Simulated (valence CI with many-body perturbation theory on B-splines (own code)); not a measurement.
# Mt LX: E2, M1 decay

Level of theory: configuration interaction combined with many-body perturbation theory (CI+MBPT): four valence electrons over a frozen Dirac-Fock core [Kr] 4d10, radial functions for each j: 7 s, 7 p, 7 d, 7 f, 4 g, 2 h, with the one-electron correlation potential Σ1 (screened to all orders), the two-electron term Σ2, the three-electron term Σ3, Breit, model QED; selected single and double excitations, second order for the rest, scaled by the run's own slope (own B-spline code, finite nucleus).

The last digits are not significant, and no measured levels were compared; by estimate large intervals hold to a few tenths of a per cent, small ones and those within an open d or f shell to about a per cent. The list stops below the first excitations out of the core. The start configuration was taken from a lighter ion of the sequence.

Lines 1 to 50 of 120 in falling wavelength, among levels below 322.98 eV, chosen from the decays that carry over 1 % of a level's rate. Wavelengths and rates use the calculated energies. Electric multipoles are in the length gauge, E1 and E2 with the static RPA response of the core. Weak lines are less certain than strong ones. Lines between different terms over intervals too small for the method are left out, as are lines whose strength nearly cancels. Branching is blank where the lifetime is uncertain.

Levels are named by their leading jj configuration (3d3/2^4 stands for four electrons in 3d with j = 3/2), which in mixed levels can hold well under half, so a name can repeat and another be missing. Letters in brackets count levels of one name in rising energy.

| λ vac (Å) | Upper | Lower | Type | A (s⁻¹) | Branch % |
| --- | --- | --- | --- | --- | --- |
| 22380 | (4f5/2^3 4f7/2) J=8 | (4f5/2^3 4f7/2) J=7 | M1 | 6.19e-01 | 100.0 |
| 15010 | (4f5/2^3 4f7/2) J=7 | (4f5/2^3 4f7/2) J=6 [a] | M1 | 3.63e+00 | 100.0 |
| 2966 | (4f5/2^3 4f7/2) J=3 [c] | (4f5/2^3 4f7/2) J=4 [c] | M1 | 3.81e+02 | 2.3 |
| 1896 | (4f5/2^3 4f7/2) J=6 [a] | (4f5/2^3 4f7/2) J=5 [a] | M1 | 2.42e+03 | 98.7 |
| 1761 | (4f5/2^4) J=2 | (4f5/2^4) J=4 | E2 | 4.20e-02 | 100.0 |
| 1719 | (4f5/2^3 4f7/2) J=5 [b] | (4f5/2^3 4f7/2) J=6 [a] | M1 | 4.80e+02 | 1.1 |
| 1555 | (4f5/2^3 4f7/2) J=2 [c] | (4f5/2^3 4f7/2) J=1 [b] | M1 | 3.41e+03 | 6.7 |
| 1409 | (4f5/2^3 4f7/2) J=4 [b] | (4f5/2^3 4f7/2) J=3 [b] | M1 | 2.18e+03 | 7.4 |
| 1262 | (4f5/2^3 4f7/2) J=5 [b] | (4f5/2^3 4f7/2) J=4 [a] | M1 | 2.37e+03 | 5.3 |
| 1111 | (4f5/2^3 4f7/2) J=5 [c] | (4f5/2^3 4f7/2) J=4 [b] | M1 | 2.87e+03 | 8.2 |
| 1106 | (4f5/2^3 4f7/2) J=3 [c] | (4f5/2^3 4f7/2) J=4 [b] | M1 | 1.06e+03 | 6.3 |
| 1095 | (4f5/2^3 4f7/2) J=4 [c] | (4f5/2^3 4f7/2) J=5 [b] | M1 | 2.21e+03 | 5.5 |
| 1093 | (4f5/2^3 4f7/2) J=6 [b] | (4f5/2^3 4f7/2) J=5 [b] | M1 | 9.47e+02 | 22.6 |
| 901.6 | (4f5/2^3 4f7/2) J=5 [b] | (4f5/2^3 4f7/2) J=5 [a] | M1 | 2.05e+03 | 4.6 |
| 802.8 | (4f5/2^3 4f7/2) J=5 [c] | (4f5/2^3 4f7/2) J=5 [b] | M1 | 1.48e+03 | 4.2 |
| 785.8 | (4f5/2^4) J=0 | (4f5/2^4) J=2 | E2 | 1.03e+01 | 100.0 |
| 783.3 | (4f5/2^3 4f7/2) J=4 [c] | (4f5/2^3 4f7/2) J=3 [b] | M1 | 1.81e+04 | 44.7 |
| 699.3 | (4f5/2^3 4f7/2) J=6 [b] | (4f5/2^3 4f7/2) J=7 | M1 | 1.98e+03 | 47.3 |
| 687.3 | (4f5/2^3 4f7/2) J=4 [b] | (4f5/2^3 4f7/2) J=5 [a] | M1 | 9.12e+02 | 3.1 |
| 683.0 | (4f5/2^3 4f7/2) J=3 [c] | (4f5/2^3 4f7/2) J=2 [b] | M1 | 1.53e+03 | 9.1 |
| 675.7 | (4f5/2^3 4f7/2) J=2 [c] | (4f5/2^3 4f7/2) J=2 [b] | M1 | 3.64e+03 | 7.1 |
| 668.2 | (4f5/2^3 4f7/2) J=6 [b] | (4f5/2^3 4f7/2) J=6 [a] | M1 | 7.52e+02 | 18.0 |
| 619.6 | (4f5/2^3 4f7/2) J=3 [c] | (4f5/2^3 4f7/2) J=3 [b] | M1 | 4.26e+03 | 25.3 |
| 590.3 | (4f5/2^3 4f7/2) J=3 [c] | (4f5/2^3 4f7/2) J=2 [a] | M1 | 4.69e+03 | 27.9 |
| 586.5 | (4f5/2^3 4f7/2) J=4 [c] | (4f5/2^3 4f7/2) J=4 [a] | M1 | 6.16e+03 | 15.2 |
| 584.8 | (4f5/2^3 4f7/2) J=2 [c] | (4f5/2^3 4f7/2) J=2 [a] | M1 | 2.23e+03 | 4.4 |
| 579.0 | (4f5/2^2 4f7/2^2) J=3 [b] | (4f5/2^3 4f7/2) J=3 [c] | M1 | 1.10e+04 |  |
| 576.1 | (4f5/2^3 4f7/2) J=3 [c] | (4f5/2^3 4f7/2) J=3 [a] | M1 | 7.39e+02 | 4.4 |
| 570.9 | (4f5/2^3 4f7/2) J=2 [c] | (4f5/2^3 4f7/2) J=3 [a] | M1 | 1.92e+03 | 3.8 |
| 547.3 | (4f5/2^3 4f7/2) J=5 [c] | (4f5/2^3 4f7/2) J=6 [a] | M1 | 1.30e+03 | 3.7 |
| 511.9 | (4f5/2^2 4f7/2^2) J=5 [b] | (4f5/2^3 4f7/2) J=6 [b] | M1 | 8.10e+03 |  |
| 500.3 | (4f5/2^2 4f7/2^2) J=4 [c] | (4f5/2^3 4f7/2) J=4 [c] | M1 | 3.93e+04 | 4.6 |
| 494.6 | (4f5/2^3 4f7/2) J=4 [c] | (4f5/2^3 4f7/2) J=5 [a] | M1 | 4.16e+02 | 1.0 |
| 494.1 | (4f5/2^3 4f7/2) J=6 [b] | (4f5/2^3 4f7/2) J=5 [a] | M1 | 4.95e+02 | 11.8 |
| 490.8 | (4f5/2^3 4f7/2) J=5 [c] | (4f5/2^3 4f7/2) J=4 [a] | M1 | 3.13e+03 | 8.9 |
| 489.7 | (4f5/2^3 4f7/2) J=3 [c] | (4f5/2^3 4f7/2) J=4 [a] | M1 | 6.56e+02 | 3.9 |
| 484.4 | (4f5/2^2 4f7/2^2) J=3 [b] | (4f5/2^3 4f7/2) J=4 [c] | M1 | 1.91e+04 |  |
| 449.5 | (4f5/2^2 4f7/2^2) J=0 [a] | (4f5/2^3 4f7/2) J=1 [b] | M1 | 3.66e+04 | 16.1 |
| 424.7 | (4f5/2^3 4f7/2) J=5 [c] | (4f5/2^3 4f7/2) J=5 [a] | M1 | 2.95e+03 | 8.4 |
| 419.9 | (4f5/2^2 4f7/2^2) J=5 [a] | (4f5/2^3 4f7/2) J=5 [b] | M1 | 1.04e+05 | 11.9 |
| 414.6 | (4f5/2^2 4f7/2^2) J=4 [b] | (4f5/2^3 4f7/2) J=4 [b] | M1 | 4.17e+04 | 7.3 |
| 408.4 | (4f5/2^2 4f7/2^2) J=6 [a] | (4f5/2^3 4f7/2) J=6 [a] | M1 | 9.85e+04 | 8.5 |
| 390.0 | (4f5/2^3 4f7/2) J=1 [b] | (4f5/2^4) J=0 | M1 | 4.10e+05 | 93.1 |
| 389.7 | (4f5/2^2 4f7/2^2) J=4 [c] | (4f5/2^3 4f7/2) J=4 [b] | M1 | 1.58e+04 | 1.8 |
| 388.5 | (4f5/2^3 4f7/2) J=1 [a] | (4f5/2^4) J=2 | M1 | 3.13e+05 | 100.0 |
| 380.0 | (4f5/2^2 4f7/2^2) J=3 [b] | (4f5/2^3 4f7/2) J=4 [b] | M1 | 7.13e+04 |  |
| 374.1 | (4f5/2^3 4f7/2) J=5 [a] | (4f5/2^4) J=4 | M1 | 6.42e+05 | 100.0 |
| 373.7 | (4f5/2^2 4f7/2^2) J=2 [a] | (4f5/2^3 4f7/2) J=2 [b] | M1 | 1.02e+04 | 1.1 |
| 372.4 | (4f5/2^2 4f7/2^2) J=7 [a] | (4f5/2^3 4f7/2) J=7 | M1 | 2.38e+05 | 39.1 |
| 367.9 | (4f5/2^2 4f7/2^2) J=3 [a] | (4f5/2^3 4f7/2) J=2 [b] | M1 | 4.66e+04 | 5.4 |

Cost: the calculation behind this took 2.2 min (wall time) on one thread of Intel Xeon at 2.3 GHz. The host was shared with other jobs.
